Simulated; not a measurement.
Reactions of `C=C([SeH])[SiH2]F`.

Gas-phase electronic energies from the program, PBE0-D4/def2-TZVP geometries. CCSD(T)/CBS adds triple-zeta CCSD(T) − MP2 to the extrapolated MP2 energy (def2 sets, frozen cores). This one scheme is used for every species. Functionals use def2-TZVPP. For Ge, Se outer-core shells are correlated without core-valence functions, which leaves a few kJ/mol of doubt a bond. Scalar relativity is left out up to krypton. One conformer a species, not always the lowest.

```csv
reaction,ωB97M-V (kJ/mol),B2PLYP (kJ/mol),PBE-D4 (kJ/mol),HF/CBS(def2) (kJ/mol),CCSD(T)/CBS(def2) (kJ/mol)
`C=C([SeH])[SiH2]F` + `NB(O)CO` → `NB(O)[SiH2]F` + `C=C([SeH])CO`,50,48,39,53,49
`C=C([SeH])[SiH2]F` + `FB(Cl)CCl` → `FB(Cl)[SeH]` + `C=C(CCl)[SiH2]F`,-61,-59,-60,-60,-63
`C=C([SeH])[SiH2]F` + `C[SiH](C)[GeH3]` → `C[SiH](C)[SiH2]F` + `C=[C]([GeH3])[SeH]`,50,47,45,46,46
`C=C([SeH])[SiH2]F` + H–F → `C=C(F)[SeH]` + `F[SiH3]`,82,81,81,69,99
`C=C([SeH])[SiH2]F` + SiH₄ → `C=C([SiH3])[SeH]` + `F[SiH3]`,11,10,12,8,9
```

Largest T1 diagnostic: 0.013, for `NB(O)[SiH2]F`.

Wall-clock times of runs on species here: CCSD(T)/def2-TZVPP single point (15 runs), 0.25 s to 24 min each. They ran on 2 to 4 threads of various AMD EPYC and Arm Neoverse processors (where recorded), plus one NVIDIA H100 GPU for 3 of the runs. Some shared hosts and GPUs; development build.
